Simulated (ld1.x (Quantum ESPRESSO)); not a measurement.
Transferability test, TM potential for polonium

ld1.x (Quantum ESPRESSO) 7.5 input, shortened:

```
&input
   title='Po', zed=84., rel=1, dft='PBE', iswitch=3,
   config='[Xe] 4f14 5d10 6s2 6p4'
 /
 &inputp
   pseudotype=2, tm=.true., lloc=2,
   nlcc=.false.
 /
3
6S  1  0   2.00   0.00  1.95  1.95  0.0
5P  2  1   6.00   0.00  1.55  1.55  0.0
5D  3  2  10.00   0.00  1.85  1.85  0.0
 &test
   configts(1)='5p6 5d10 6s2 6p4'
 /
```

Occupied shells without a wave of their own: 6p. They enter only through the test configuration that unscreens the potential.

Energies are relative to the spin-unpolarised reference configuration 5p6 5d10 6s2 6p4; without spin polarisation the order of configurations can differ from experiment.

(1) Give the all-electron excitation energy and the error of the potential for: 5p6 5d10 6s2 6p3; 5p6 5d10 6s2 6p2; 5p6 5d10 6s2 6p1; 5p6 5d10 6s2 6p3.5; 5p6 5d10 6s0 6p6; 5p6 5d10 6s1 6p5; 5p6 5d10 6s2 6p0.

Levels in the configuration 5p6 5d10 6s2 6p3:

```csv
level,all-electron (eV),pseudo (eV)
5p,-114.763,-114.831
5d,-41.769,-41.818
6s,-24.982,-25.011
6p,-12.970,-13.072
```

Note: ghost state, extra bound levels that the all-electron valence spectrum of the same l lacks: s at -112.6 eV. A true bound ghost makes a file unfit for plane-wave use.

Answers

(1)

```tsv
valence configuration	charge	ΔE all-electron (eV)	error AE − PS (meV)
5p6 5d10 6s2 6p3	+1	9.209	-86
5p6 5d10 6s2 6p2	+2	26.204	-221
5p6 5d10 6s2 6p1	+3	51.713	-418
5p6 5d10 6s2 6p3.5	+0.5	3.686	-37
5p6 5d10 6s0 6p6	0	23.232	+103
5p6 5d10 6s1 6p5	0	11.456	+56
5p6 5d10 6s2 6p0	+4	86.311	-693
```

ld1.x printed “convergence not achieved” for 6 of the counted tests; their residual had stalled under 1e-8, short of the target of 1e-14. The 6p level has no wave, so the channel is fitted at the deeper level alone: the likely source of the large errors.

The calculation behind this took 3.2 s on one thread (processor not recorded).
